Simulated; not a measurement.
Reactions of CH$_{7}$ClN$_{2}$Si (`C[Si](N)(N)Cl`).

Calculated with an electronic-structure code (gas phase, PBE0-D4/def2-TZVP geometries, no zero-point term in ΔE). CCSD(T)/CBS is the MP2 limit (def2-TZVPP, def2-QZVPP) plus CCSD(T) − MP2 in def2-TZVPP, frozen cores. This one scheme is used for every species, atoms too. For atomizations the MP2-based limit and the directly extrapolated one differ by several kJ/mol either way, and by 10 to 25 for some Ge, Se and Sn compounds, so smaller differences from it don't rank the levels. Open shells (•) are unrestricted, without spin–orbit coupling. Spin–orbit coupling would lower the free atoms: a little for C, Cl, Si. Bonds to Br are less sure, by a few kJ/mol each and by 10 to 20 or more in all where they break to atoms, as the def2 sets lack core-valence functions. Scalar relativity is left out up to krypton. One conformer a species, not always the lowest.

Q: Order these by ΔE at CCSD(T)/CBS, lowest first. (An estimate is asked.)
A. `C[Si](N)(N)Cl` + CH₄ → `C[Si](C)(N)N` + HCl
B. `C[Si](N)(N)Cl` → CH₃NH₂ + `N[Si]Cl`
C. `C[Si](N)(N)Cl` + NH₃ → `N[Si](N)(N)Cl` + CH₄
D. `C[Si](N)(N)Cl` → `CCl` + `N[Si]N`
E. `C[Si](N)(N)Cl` + NH₃ → `C[Si](N)(N)N` + HCl
F. `C[Si](N)(N)Cl` + HBr → `N[Si](N)(Cl)Br` + CH₄
G. `C[Si](N)(N)Cl` + H–F → `C[Si](N)(F)Cl` + NH₃
H. `C[Si](N)(N)Cl` → C• + Cl• + 7 H• + 2 N• + Si•

A: F (-1.05 eV), G (-0.87 eV), C (-0.63 eV), E (+0.57 eV), A (+1.30 eV), B (+3.00 eV), D (+3.28 eV), H (+45.39 eV).

Largest T1 diagnostic: 0.013, for `N[Si]Cl`.

Wall-clock times of runs on species here (2 to 15 atoms): PBE0-D4/def2-TZVPP single point (15 runs), 0.15 to 4.6 s each; PBE0-D4/def2-TZVP vibrational analysis (15 runs), 1.2 s to 3.4 min each. They ran on 2 to 4 threads of various AMD EPYC, Arm Neoverse and Intel Xeon processors (where recorded). Some hosts were shared, so the times are rough. The program was a development build.
